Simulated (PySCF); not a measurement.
# [Bi(MeCN)]3+ at several levels of theory

Computed with PySCF 2.14.0 (density fitting, no spin-orbit coupling) at the geometry relaxed with PBE0:

```xyz
7
[Bi(MeCN)]3+ (singlet)
Bi    0.0000    0.0000   -0.3753
N     0.0000    0.0000    1.7222
C     0.0000    0.0000    2.9185
C    -0.0001    0.0000    4.3038
H    -1.0553    0.0000    4.6957
H     0.5275   -0.9138    4.6957
H     0.5275    0.9138    4.6957
```

```tsv
level	basis	state	HOMO (eV)	gap (eV)	charge on Bi1 (e)	dipole about the centre of mass (D)	largest force component (eV/Å)
PBE0	Bi def2-SVP with ECP60, N def2-SVP, C def2-SVP, H def2-SVP	singlet	-25.46	4.02	2.23	12.48	0.01
PBE0	Bi def2-TZVP with ECP60, N def2-TZVP, C def2-TZVP, H def2-TZVP	singlet	-25.41	4.00	2.18	12.54	0.81
```

Charges are Mulliken's, which hang on the basis. The relaxation used the grid (50, 194), these runs (75, 302) or, all-electron (x2c bases, spin-free X2C Hamiltonian), (99, 590).

Problem. A further run in the first row's basis gives HOMO (eV) -24.30, gap (eV) 2.28, charge on Bi1 (e) 2.11, dipole about the centre of mass (D) 13.77, largest force component (eV/Å) 1.05. Which level was it?
A. BLYP
B. HF

Solution. A. The others give HOMO -28.26 eV (HF).

In the first row's basis the gap widens with exact exchange: 2.3 eV for BLYP (none); 4.0 eV for PBE0 (a fixed share); 9.9 eV for Hartree–Fock (rising or full at long range).

Timing: 4 timed runs behind this (inputs of 7 atoms) needed 0.9 to 13 s of wall time each, on 2 threads of Intel Xeon Platinum 8488C (Sapphire Rapids). The hosts were shared, so the times are rough.
